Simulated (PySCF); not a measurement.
Start geometry of `CO[Si@@H](O)[SeH]` from GFN2-xTB (Å):
```
atom  x, y, z in Å
C1    -1.525   -1.024   -0.756
O2    -0.989    0.232   -0.435
Si3    0.523    0.707   -0.663
O4     0.804    2.062    0.186
Se5    1.885   -1.016    0.064
H6    -0.916   -1.815   -0.410
H7    -1.657   -1.091   -1.842
H8    -2.505   -1.058   -0.283
H9     0.891    1.075   -1.994
H10    0.446    2.147    1.095
H11    3.080   -0.244    0.143
```

**Question.** What comes out of this run: PBE0-D3(BJ)/def2-SVP geometry optimisation, gas phase in PySCF?

**Answer.** 
```
atom  x, y, z in Å
C1    -1.5031   -1.1249   -0.6554
O2    -0.9887    0.0834   -0.1647
Si3    0.4626    0.7608   -0.5675
O4     0.6128    2.2153    0.1898
Se5    2.0267   -0.7582    0.1169
H6    -0.8485   -1.9813   -0.4142
H7    -1.6402   -1.0987   -1.7514
H8    -2.4855   -1.3015   -0.1931
H9     0.5827    1.0472   -2.0187
H10    0.7093    2.1883    1.1472
H11    3.1124   -0.0567   -0.5851
```

The energy falls by 5.6 kcal/mol over 20 energy and gradient evaluations, the largest force component goes from 0.0342 to 1.9e-04 Eh/bohr, and the atoms move by 0.207 Å rms after alignment. The bond that changes most is Si3–H9 (oxygen-bound silicon to Si–H hydrogen), which lengthens by 0.054 Å. Bonds longer at the end by more than 0.005 Å: 7 of 10; shorter: 2. Among the angles that change most is O2–Si3–H9, from 116.9° to 112.9°. Among the dihedrals that turn most is Se5–Si3–O4–H10, from -77° to -48°. Rotational constants go from 3173, 1704, 1177 to 3095, 1677, 1159 MHz. The orientation of the end geometry is arbitrary; only internal coordinates are fixed.

The run used 122 basis functions and 124 SCF cycles in all.

No frequency check. One conformer, not necessarily the lowest.

Timing: the PBE0-D3(BJ)/def2-SVP geometry optimisation behind this (11 atoms in its input) took 2.1 min of wall time on one thread of Arm Neoverse V1, with a peak memory of 0.51 GiB. The host was shared, so the time is rough.
